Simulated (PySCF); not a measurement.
Compound: C₅H₉GeNS.
Atom-mapped SMILES: `[CH3:1][C@@H:2]1[GeH2:3][CH2:4][C@:5]1([SH:6])[C:7]#[N:8]` (hydrogens: H9, H10, H11 on C1; H12 on C2; H13, H14 on Ge3; H15, H16 on C4; H17 on S6)

Computed, not measured: PBE0-D3(BJ)/def2-SVP geometry optimisation, gas phase (PySCF 2.14.0).

Task: What internal coordinates does the optimisation give?

Result: 
```csv
bond,length (bohr)
C1–C2,2.872
C2–Ge3,3.770
Ge3–C4,3.746
C4–C5,2.931
C5–S6,3.471
C5–C7,2.760
C7≡N8,2.190
C2–C5,2.967
"C1–H9, C1–H10, C1–H11",2.081
C2–H12,2.079
Ge3–H13,2.910
Ge3–H14,2.898
C4–H15,2.073
C4–H16,2.081
S6–H17,2.554
```

Bonds in one row agree within 0.02 bohr and their mean is given. A selection of angles:
```csv
angle,degrees
C1–C2–Ge3,112.9
C1–C2–C5,114.0
Ge3–C2–C5,87.3
C2–Ge3–C4,75.0
Ge3–C4–C5,88.2
C4–C5–S6,111.0
C4–C5–C7,114.4
S6–C5–C7,109.4
C2–C5–C4,101.8
C2–C5–S6,105.0
C2–C5–C7,114.8
C5–C7–N8,178.1
H17–S6–C5,96.3
```

Dihedral angles: C1–C2–Ge3–C4 -97° (anticlinal); C2–Ge3–C4–C5 -19° (synperiplanar); Ge3–C4–C5–S6 -88° (synclinal); C1–C2–C5–C4 91° (anticlinal); H17–S6–C5–C4 -59° (synclinal).

Of the pairs four or more bonds apart, C7···H11 is among the closest relative to their van der Waals radii: 2.71 Å, 94 % of the sum of Bondi's values. The C–C distances run from 1.460 Å (C5–C7, drawn single) to 1.570 Å (C2–C5, drawn single), a spread of 0.110 Å. The 4-membered ring C2–Ge3–C4–C5 has internal angles of 75.0° to 101.8°; it is puckered, 0.15 Å rms from its mean plane, widest ring torsion 24°. Ge3 (germanium bonded to 2 C and 2 H) has angles from 75.0° to 118.4°.

Point group: C1 (no symmetry element, even within 0.4 Å). PBE0-D3(BJ)/def2-SVP frequencies: not computed here. One conformer, not necessarily the lowest (C4–C5–S6–H -59°, C1–C2–Ge3–C4 -97°, C2–Ge3–C4–C5 -19°, Ge3–C4–C5–S6 -88°, C1–C2–C5–C4 91°).

The run took 86 s wall on one thread of an Arm Neoverse V1, no GPU, shared host with 32 logical CPUs at a one-minute load of 18, and the process peaked at 0.88 GiB of memory. That covers the optimisation of the geometry.
